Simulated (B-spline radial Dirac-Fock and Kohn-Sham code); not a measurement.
**6p1/2 photoionisation of Ra²⁺ near threshold**

System: radium as Ra²⁺ in the configuration 1s2 2s2 2p6 3s2 3p6 3d10 4s2 4p6 4d10 4f14 5s2 5p6 5d10 6s2 6p6. The computed 6p1/2 threshold is 37.39 eV; without correlation, outer thresholds are uncertain by 1 to 2 eV.

Input of the calculation (task.json; shells as n, l, electrons):

```json
{"items": [{
  "Z": 88,
  "q": 2,
  "cfg": [[1, 0, 2], [2, 0, 2], [2, 1, 6], [3, 0, 2], [3, 1, 6], [3, 2, 10], [4, 0, 2], [4, 1, 6], [4, 2, 10], [4, 3, 14], [5, 0, 2], [5, 1, 6], [5, 2, 10], [6, 0, 2], [6, 1, 6]],
  "A": 226,
  "rrms": 5.7211,
  "do": ["binding", "quiet", "photo", "scan"],
  "hv": [100, 120.0, 150, 400, 708.0, 800, 919.0, 1080.0, 1253.6, 2984.4, 3690.0, 53900.0, 67200.0, 100000, 150000, 182000.0]
}]}
```

Command: `python xray_run.py task.json out`

Calculated with a B-spline atomic structure program, using Dirac-Hartree-Slater photoionisation with all multipoles and Dirac-Fock thresholds. Interchannel coupling and autoionising resonances are not included, so magnitudes near threshold are approximate.

Q: How do σ and β run from threshold to 400 eV kinetic energy?

A: The cross section shows no minimum in this range. It is largest at the lowest energy, 2.96 Mb. β ranges from -0.01 (at 255.8 eV) to 1.95.

| kinetic energy (eV) | σ (Mb) | β |
| --- | --- | --- |
| 1.5 | 2.96 | 1.93 |
| 1.9 | 2.87 | 1.93 |
| 2.3 | 2.76 | 1.94 |
| 2.9 | 2.64 | 1.95 |
| 3.7 | 2.49 | 1.95 |
| 4.6 | 2.32 | 1.95 |
| 5.7 | 2.13 | 1.95 |
| 7.2 | 1.92 | 1.95 |
| 9.0 | 1.70 | 1.94 |
| 11.2 | 1.47 | 1.92 |
| 14.0 | 1.24 | 1.90 |
| 17.5 | 0.981 | 1.87 |
| 21.9 | 0.788 | 1.82 |
| 27.4 | 0.622 | 1.76 |
| 34.2 | 0.465 | 1.67 |
| 42.8 | 0.330 | 1.56 |
| 53.5 | 0.224 | 1.40 |
| 66.9 | 0.147 | 1.20 |
| 83.7 | 0.0943 | 0.96 |
| 104.7 | 0.0605 | 0.71 |
| 130.9 | 0.0392 | 0.46 |
| 163.6 | 0.0255 | 0.21 |
| 204.6 | 0.0169 | 0.03 |
| 255.8 | 0.0117 | -0.01 |
| 319.9 | 0.00838 | 0.11 |
| 400.0 | 0.00631 | 0.34 |
